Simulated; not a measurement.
Relaxation of a periodic cell of 17 atoms, Si16C (host Si, host structure diamond, interstitial C), to a largest force component of 0.08 eV/Å in at most 25 steps.

Level of theory: DFT r2SCAN, scalar-relativistic, plane waves, PAW. Settings: PAW set soft_1, cutoff 500 eV, k mesh 2x2x2, fermi-dirac smearing 0.05 eV, spin collinear.

```xyz
17
Lattice="0.0000 5.4300 5.4300 5.4300 0.0000 5.4300 5.4300 5.4300 0.0000" Properties=species:S:1:pos:R:3
Si 0.000 0.000 0.000
Si 1.357 1.357 1.357
Si 2.715 2.715 0.000
Si 4.072 4.072 1.357
Si 2.715 0.000 2.715
Si 4.072 1.357 4.072
Si 5.430 2.715 2.715
Si 6.787 4.072 4.072
Si 0.000 2.715 2.715
Si 1.357 4.072 4.072
Si 2.715 5.430 2.715
Si 4.072 6.787 4.072
Si 2.715 2.715 5.430
Si 4.072 4.072 6.787
Si 5.430 5.430 5.430
Si 6.787 6.787 6.787
C 7.379 7.430 8.834
```

Where does it end, and by what steps?

It converged. Limits of this set-up: coarse k mesh, a small cell, in which the defect meets its images. After 13 steps the energy has fallen by 1.300 eV; C17 moved furthest, 1.10 Å.

| step | energy less start (eV) | largest force component (eV/Å) | accepted |
| --- | --- | --- | --- |
| 0 | 0.0000 | 0.643 | yes |
| 1 | -0.1543 | 0.278 | yes |
| 2 | -0.1842 | 0.395 | yes |
| 3 | -0.2595 | 0.667 | yes |
| 4 | -0.5787 | 0.742 | yes |
| 5 | -0.7928 | 0.826 | yes |
| 6 | -1.0109 | 0.338 | yes |
| 7 | -1.0326 | 0.505 | yes |
| 8 | -1.0691 | 0.213 | yes |
| 9 | -1.1544 | 0.388 | yes |
| 10 | -1.2208 | 0.623 | yes |
| 11 | -1.2623 | 0.764 | yes |
| 12 | -1.2966 | 0.087 | yes |
| 13 | -1.3002 | 0.044 | yes |

```xyz
17
Lattice="0.0000 5.4300 5.4300 5.4300 0.0000 5.4300 5.4300 5.4300 0.0000" Properties=species:S:1:pos:R:3
Si 0.092 -0.041 0.040
Si 1.421 1.365 1.354
Si 2.842 2.648 0.004
Si 4.038 4.108 1.324
Si 2.775 -0.042 2.650
Si 3.883 1.142 4.284
Si 4.799 2.602 2.832
Si 7.019 3.917 3.970
Si 0.073 2.695 2.733
Si 1.420 4.075 4.063
Si 2.838 5.428 2.780
Si 4.244 6.725 4.134
Si 2.777 2.780 5.465
Si 4.228 4.090 6.768
Si 5.669 5.403 5.455
Si 7.018 6.891 6.934
C 6.544 7.943 8.345
```

Time of the run: 14 min on 2 threads of Arm Neoverse V2 (shared host), peak memory 1.8 GiB.
